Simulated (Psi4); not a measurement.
Here is a job for Psi4.
```
memory 2 GB

molecule {
1 2
  Si   -0.27091864   -0.35672587    0.33708443
  H    -1.03666430   -1.36504615   -0.39612972
  F     0.53661392    0.70657870   -0.48033915
}

set basis 6-311++g**
set reference uhf
set freeze_core true

energy('mp2')
print_variables()
```

Question: Estimate the MP2 correlation energy that MP2/6-311++G** (Psi4) returns for this input.

Answer: -0.2694 Eh

Question: What is the nuclear repulsion energy at this geometry?

Answer: 49.4835 Eh

The correlation energy belongs to the state on which the SCF converged, which isn't shown to be the lowest. The nuclear repulsion depends only on the nuclear charges and positions, not on the method, basis or electronic state.
